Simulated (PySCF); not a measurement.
C$_{2}$H$_{3}$ (SMILES [CH-]=C), charge -1, singlet, at a GFN2-xTB geometry.

PySCF was given this input:
```python
from pyscf import gto, scf

mol = gto.M(
    atom='''
C     0.008565    0.135754    0.761527
C    -0.006972    0.016243   -0.564634
H     0.020075   -0.917622    1.246065
H    -0.019553    0.919822   -1.202262
H    -0.010080   -0.914179   -1.225161
''',
    basis='aug-cc-pvdz',
    charge=-1,
    spin=0,
    verbose=4,
)

mf = scf.RHF(mol)
mf = mf.density_fit(auxbasis='def2-universal-jkfit')
mf.kernel()
```

Task: What does this run give for the HOMO energy, nuclear repulsion energy, total energy, HOMO-LUMO gap, Mulliken (on the basis functions themselves) charges in atom order, number of basis functions?

Result: 
```yaml
HOMO energy: -1.98 eV
nuclear_repulsion_energy: 27.8459 Eh
total_energy: -77.370650 Ha
HOMO-LUMO gap: 6.31 eV
Mulliken (on the basis functions themselves) charges in atom order: C1 -0.51, C2 0.24, H3 -0.18, H4 -0.26, H5 -0.29
number_of_basis_functions: 73
```

The LUMO lies above zero, so it is an unbound level and the gap depends on how diffuse the basis is. Mulliken charges are also unreliable with diffuse functions: the signs on C2 and the hydrogens here don't show where the charge really sits.
